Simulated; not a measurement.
The numbers below are computed, except where a source is named.
The protactinium ion Pa39+, 52 electrons, occupied as [Kr] 4d10 4f6. Level of theory: scalar-relativistic Kohn-Sham, PBEsol, spin-polarised, spherical densities, finite nucleus; open shells are filled with parallel spins first (spin-orbit coupling, left out, can overturn this in heavy ions); Fermi nuclear charge, rms radius 5.6995 fm (a radial shooting solver on a logarithmic mesh with Libxc functionals).

X-ray form factor f0, the Fourier transform of the density (f0(0) = 52):

| sin(theta)/lambda (1/angstrom) | f0 (electrons) |
|---|---|
| 0.05 | 51.937 |
| 0.1 | 51.748 |
| 0.15 | 51.435 |
| 0.2 | 51.002 |
| 0.25 | 50.454 |
| 0.3 | 49.795 |
| 0.4 | 48.177 |
| 0.5 | 46.212 |
| 0.6 | 43.977 |
| 0.8 | 39.017 |
| 1 | 33.919 |
| 1.25 | 28.093 |
| 1.5 | 23.375 |
| 2 | 17.404 |

Timing: the calculation behind this took 0.19 s on one thread (processor not recorded).
